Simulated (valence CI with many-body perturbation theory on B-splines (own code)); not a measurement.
## Rg LXXIX: E2, M1 decay

Computed by valence CI with perturbative core correlation (CI+MBPT): five valence electrons over a frozen Dirac-Fock core [Ar] 3d10, a basis of 11 s, 11 p, 10 d, 8 f, 5 g, 2 h functions for each j, with the one-electron correlation potential Σ1 (screened to all orders), the two-electron term Σ2, the three-electron term Σ3, Breit, model QED; selected single and double excitations, second order for the rest, scaled by the run's own slope (own B-spline code, finite nucleus).

The last digits are not significant, and no measured levels were compared; by estimate large intervals hold to a few tenths of a per cent, small ones and those within an open d or f shell to about a per cent. Among the levels kept, up to 2300 cm⁻¹ of a level comes from second order outside the variational space, and about a tenth of that is noise between levels of different J, which matters for small intervals. The start configuration was taken from a lighter ion of the sequence.

Lines 1 to 46 of 46 in falling wavelength, among levels below 2281.0 eV, chosen from the decays that carry over 1 % of a level's rate. Wavelengths and rates use the calculated energies. Electric multipoles are in the length gauge, E1 and E2 with the static RPA response of the core. S is in atomic units (e²a₀⁴ for E2 and M2, e²a₀⁶ for E3), for M1 in squared Bohr magnetons. Weak lines are less certain than strong ones. Lines between different terms over intervals too small for the method are left out, as are lines whose strength nearly cancels. The highest levels of a list are the least certain.

Levels are named by their leading jj configuration (3d3/2^4 stands for four electrons in 3d with j = 3/2), which in mixed levels can hold well under half, so a name can repeat and another be missing. Letters in brackets count levels of one name in rising energy.

```csv
λ vac (Å),Upper,Lower,Type,A (s⁻¹),S (a.u.)
76.09,(4s^2 4p1/2 4p3/2 4d5/2) J=9/2,(4s^2 4p1/2 4p3/2 4d3/2) J=7/2,M1,2.46e+07,4.02e+00
14.27,(4s^2 4p3/2^2 4d5/2) J=9/2,(4s^2 4p1/2 4p3/2 4d5/2) J=7/2 [b],M1,1.64e+09,1.76e+00
14.22,(4s^2 4p1/2 4p3/2 4d5/2) J=7/2 [a],(4s^2 4p1/2^2 4d5/2) J=5/2,M1,3.27e+09,2.79e+00
14.22,(4s^2 4p1/2 4p3/2 4d5/2) J=7/2 [a],(4s^2 4p1/2^2 4d5/2) J=5/2,E2,1.23e+08,5.09e-04
14.06,(4s^2 4p1/2 4p3/2 4d5/2) J=9/2,(4s^2 4p1/2^2 4d5/2) J=5/2,E2,8.90e+08,4.36e-03
14.00,(4s^2 4p3/2^2 4d5/2) J=5/2,(4s^2 4p1/2 4p3/2 4d5/2) J=1/2,E2,4.39e+08,1.27e-03
13.99,(4s^2 4p1/2 4p3/2 4d3/2) J=5/2 [a],(4s^2 4p1/2^2 4d3/2) J=3/2,M1,1.76e+09,1.08e+00
13.99,(4s^2 4p3/2^2 4d5/2) J=7/2,(4s^2 4p1/2 4p3/2 4d5/2) J=5/2 [a],M1,2.69e+09,2.18e+00
13.97,(4s^2 4p3/2^2 4d5/2) J=5/2,(4s^2 4p1/2 4p3/2 4d5/2) J=3/2 [b],M1,2.02e+09,1.22e+00
13.97,(4s^2 4p3/2^2 4d5/2) J=5/2,(4s^2 4p1/2 4p3/2 4d5/2) J=3/2 [b],E2,4.62e+08,1.32e-03
13.96,(4s^2 4p1/2 4p3/2 4d3/2) J=1/2 [a],(4s^2 4p1/2^2 4d3/2) J=3/2,M1,3.58e+09,7.23e-01
13.95,(4s^2 4p1/2 4p3/2^2) J=3/2,(4s^2 4p1/2^2 4p3/2) J=3/2,M1,5.64e+09,2.27e+00
13.95,(4s^2 4p1/2 4p3/2^2) J=3/2,(4s^2 4p1/2^2 4p3/2) J=3/2,E2,4.82e+08,9.10e-04
13.91,(4s^2 4p3/2^3) J=3/2,(4s^2 4p1/2 4p3/2^2) J=1/2,M1,1.40e+09,5.58e-01
13.89,(4s^2 4p3/2^2 4d5/2) J=7/2,(4s^2 4p1/2 4p3/2 4d5/2) J=9/2,E2,8.51e+08,3.14e-03
13.87,(4s^2 4p3/2^2 4d5/2) J=9/2,(4s^2 4p1/2 4p3/2 4d5/2) J=9/2,M1,2.33e+09,2.30e+00
13.87,(4s^2 4p3/2^2 4d5/2) J=9/2,(4s^2 4p1/2 4p3/2 4d5/2) J=9/2,E2,9.45e+08,4.33e-03
13.84,(4s^2 4p1/2 4p3/2 4d3/2) J=7/2,(4s^2 4p1/2^2 4d3/2) J=3/2,E2,1.01e+09,3.66e-03
13.81,(4s^2 4p1/2 4p3/2^2) J=5/2,(4s^2 4p1/2^2 4p3/2) J=3/2,E2,1.82e+09,4.90e-03
13.81,(4s^2 4p1/2 4p3/2^2) J=5/2,(4s^2 4p1/2^2 4p3/2) J=3/2,M1,9.45e+08,5.54e-01
13.73,(4s^2 4p3/2^2 4d5/2) J=7/2,(4s^2 4p1/2 4p3/2 4d5/2) J=7/2 [a],M1,1.83e+09,1.40e+00
13.72,(4s^2 4p3/2^3) J=3/2,(4s^2 4p1/2 4p3/2^2) J=5/2,E2,2.85e+09,4.96e-03
13.72,(4s^2 4p3/2^3) J=3/2,(4s^2 4p1/2 4p3/2^2) J=5/2,M1,1.46e+09,5.59e-01
13.71,(4s^2 4p3/2^2 4d5/2) J=9/2,(4s^2 4p1/2 4p3/2 4d5/2) J=7/2 [a],M1,1.75e+09,1.68e+00
13.71,(4s^2 4p3/2^2 4d5/2) J=9/2,(4s^2 4p1/2 4p3/2 4d5/2) J=7/2 [a],E2,8.17e+08,3.54e-03
13.63,(4s^2 4p1/2 4p3/2^2) J=1/2,(4s^2 4p1/2^2 4p3/2) J=3/2,M1,2.96e+09,5.55e-01
13.63,(4s^2 4p1/2 4p3/2^2) J=1/2,(4s^2 4p1/2^2 4p3/2) J=3/2,E2,1.30e+09,1.09e-03
13.61,(4s^2 4p3/2^2 4d5/2) J=5/2,(4s^2 4p1/2 4p3/2 4d5/2) J=5/2 [a],M1,4.00e+08,2.24e-01
13.59,(4s^2 4p3/2^3) J=3/2,(4s^2 4p1/2 4p3/2^2) J=3/2,M1,5.87e+09,2.18e+00
13.56,(4s^2 4p3/2^2 4d5/2) J=5/2,(4s^2 4p1/2 4p3/2 4d5/2) J=3/2 [a],M1,4.73e+08,2.62e-01
13.52,(4s^2 4p3/2^2 4d5/2) J=5/2,(4s^2 4p1/2 4p3/2 4d5/2) J=9/2,E2,1.26e+09,3.04e-03
13.37,(4s^2 4p3/2^2 4d5/2) J=5/2,(4s^2 4p1/2 4p3/2 4d5/2) J=7/2 [a],M1,3.09e+09,1.65e+00
8.917,(4s 4p1/2^2 4d3/2 4f5/2) J=9/2,(4s^2 4p1/2^2 4f5/2) J=5/2,E2,8.44e+09,4.25e-03
8.917,(4s 4p1/2^2 4p3/2 4d3/2) J=5/2 [a],(4s^2 4p1/2^2 4p3/2) J=3/2,E2,4.76e+09,1.44e-03
8.910,(4s 4p1/2^2 4d3/2 4d5/2) J=9/2,(4s^2 4p1/2^2 4d5/2) J=5/2,E2,6.33e+09,3.17e-03
8.899,(4s 4p1/2^2 4d3/2^2) J=3/2,(4s^2 4p1/2^2 4d3/2) J=3/2,E2,4.41e+09,8.80e-04
8.853,(4s 4p1/2^2 4p3/2 4d3/2) J=7/2,(4s^2 4p1/2^2 4p3/2) J=3/2,E2,8.74e+09,3.40e-03
8.846,(4s 4p1/2^2 4d3/2 4f7/2) J=7/2 [b],(4s^2 4p1/2^2 4f7/2) J=7/2,E2,9.35e+09,3.62e-03
8.841,(4s 4p1/2^2 4d3/2 4f7/2) J=11/2,(4s^2 4p1/2^2 4f7/2) J=7/2,E2,8.27e+09,4.78e-03
8.836,(4s 4p1/2^2 4d3/2^2) J=5/2,(4s^2 4p1/2^2 4d3/2) J=3/2,E2,1.68e+10,4.84e-03
8.804,(4s 4p1/2^2 4d3/2 4f7/2) J=5/2 [b],(4s^2 4p1/2^2 4f7/2) J=7/2,E2,9.78e+09,2.77e-03
8.754,(4s 4p1/2^2 4d3/2^2) J=1/2,(4s^2 4p1/2^2 4d3/2) J=3/2,E2,1.22e+10,1.12e-03
7.777,(4s 4p1/2^2 4d3/2 4d5/2) J=1/2,(4s^2 4p1/2^2 4d3/2) J=3/2,E2,2.81e+10,1.43e-03
7.764,(4s 4p1/2^2 4p3/2 4d5/2) J=1/2,(4s^2 4p1/2^2 4p3/2) J=3/2,E2,2.59e+10,1.30e-03
7.310,(4s^2 4p1/2 4p3/2 4f5/2) J=1/2,(4s^2 4p1/2^2 4p3/2) J=3/2,E2,3.04e+10,1.13e-03
7.294,(4s^2 4p1/2 4d3/2 4f5/2) J=1/2,(4s^2 4p1/2^2 4d3/2) J=3/2,E2,2.82e+10,1.04e-03
```

Cost: a run of the calculation behind this took 4.9 min of wall time on one thread of Arm Neoverse V2. The host was shared with other jobs, which can slow a run.
